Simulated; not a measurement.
Values are calculated unless marked as measured or tabulated.
H I, 1 electrons, occupied as 2s1 (not the ground configuration).

Code: a radial shooting solver on a logarithmic mesh with Libxc functionals. Model: scalar-relativistic Kohn-Sham, exchange-only LDA, spin-polarised, spherical densities, finite nucleus; open shells are filled with parallel spins first; Gaussian nuclear charge, rms radius 0.8783 fm.

Energy parts (hartree):
part                energy
total             -0.11823
kinetic            0.11823
electron-nucleus  -0.24343
Hartree            0.07525
exchange          -0.06828

Orbitals (lengths in bohr, moments of r in powers of bohr):
\begin{tabular}{lrrr}
orbital & occ. & eigenvalue (hartree) & <1/r> \\ \hline
2s up & 1 & -0.06574 & 0.2434 \\
\end{tabular}

The highest occupied level is 2s up at -1.789 eV. Spin moment in Bohr magnetons: 1. The spin density at the nucleus is 0.03781 e/bohr^3 (2s 0.03781). The electron density at the nucleus is 0.03781 e/bohr^3 (large components only).

Run on one thread of a shared host, so times are rough (Arm Neoverse N1): 0.03 s of CPU time, 0.03 s wall, 12 iterations on 2208 mesh points.
